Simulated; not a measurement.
Reactions of `FCN[SiH2]F`.

Calculated with an electronic-structure code (gas phase, PBE0-D4/def2-TZVP geometries, no zero-point term in ΔE). CBS: MP2 limit from def2 TZ/QZ plus the TZ coupled-cluster correction, frozen cores. This one scheme is used for every species. Functionals use def2-TZVPP. Each species was taken in one conformer, which may not be the lowest. Close contacts that the SMILES don't draw, and that count in the energies: F···B 1.84 Å in `B[SiH2][SiH2]CF`.

```csv
reaction,PBE-D4 (eV),HF/CBS(def2) (eV),ωB97X-V (eV)
`FCN[SiH2]F` + PH₃ → `F[SiH2]P` + `NCF`,0.33,0.60,0.47
`FCN[SiH2]F` + `B[SiH2]O` → `B[SiH2]O[SiH2]F` + `NCF`,-0.63,-0.87,-0.71
`FCN[SiH2]F` + `F[C@@H]1O[C@H]1F` → `FC[C@@]1(F)O[C@H]1F` + `N[SiH2]F`,-0.13,-0.18,-0.18
`FCN[SiH2]F` + `O[SiH2]O` → `O[SiH2]O[SiH2]F` + `NCF`,-0.58,-0.85,-0.66
`FCN[SiH2]F` + `B[SiH2][SiH3]` → `B[SiH2][SiH2]CF` + `N[SiH2]F`,-0.31,0.15,-0.24
`FCN[SiH2]F` + `S[SiH2]Cl` → `F[SiH2]S[SiH2]Cl` + `NCF`,-0.16,0.06,-0.07
`FCN[SiH2]F` + `N=C=O` → `O=C=N[SiH2]F` + `NCF`,-0.36,-0.56,-0.40
`FCN[SiH2]F` + `[AlH2][SH]` → `F[SiH2][S][AlH2]` + `NCF`,-0.16,0.01,-0.08
```

(1) Give the CCSD(T)/CBS values in the same order. (Estimate.)

Largest T1 diagnostic: 0.018, for `N=C=O`.

Results:

(1) The program gave: 0.48, -0.72, -0.21, -0.67, -0.28, -0.07, -0.40, -0.08 eV.

Wall-clock times of runs on species here (4 to 13 atoms): PBE-D4/def2-TZVPP single point (19 runs), 0.7 to 7 s each; PBE0-D4/def2-TZVP vibrational analysis (15 runs), 8.5 s to 6.1 min each. They ran on 2 to 4 threads of various AMD EPYC, Arm Neoverse and Intel Xeon processors (where recorded). Some hosts were shared, and the program was a development build.
